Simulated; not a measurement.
System: CH3Si, charge 1, singlet. A triplet may lie lower; no result for it is given here. CH3Si+ (parent SMILES C=[SiH], singlet).
B3LYP-D3(BJ)/def2-TZVP minimum from the program:
```xyz
5

C     -1.0478     0.1093    -0.3726
Si     0.5592    -0.0562     0.2529
H     -1.7536    -0.7223    -0.3102
H     -1.5393     1.0850    -0.3827
H      1.7514    -0.2322    -0.6116
```
Charge +1, spin multiplicity 1.

Total energies in aug-cc-pV(D+d)Z, 10 correlated electrons, 6 frozen orbitals. Open shells are spin-unrestricted; no spin-orbit coupling. Cores are frozen in correlated methods. No relativity. The T1 diagnostic of CH3Si+ (parent SMILES C=[SiH], singlet) reaches 0.035 in the sets run. The restricted determinant of CH3Si+ (parent SMILES C=[SiH], singlet) is unstable towards broken spin symmetry in at least one set run. The spin of CH3Si+ (parent SMILES C=[SiH], singlet) was assumed, and the state is the lowest solution found for it.

```tsv
method	program	energy (Eh)	minus CCSDT(Q) (mEh)
HF	unnamed code	-328.16014	266.96
MP2	unnamed code	-328.37539	51.70
CCSD	unnamed code	-328.41273	14.36
CCSD(T)	unnamed code	-328.42489	2.21
CCSDT(Q)	unnamed code	-328.42709	0.00
```

Rough core times of the program's runs on a shared machine: CCSD(T) under 20 s, CCSDT(Q) 70 s.
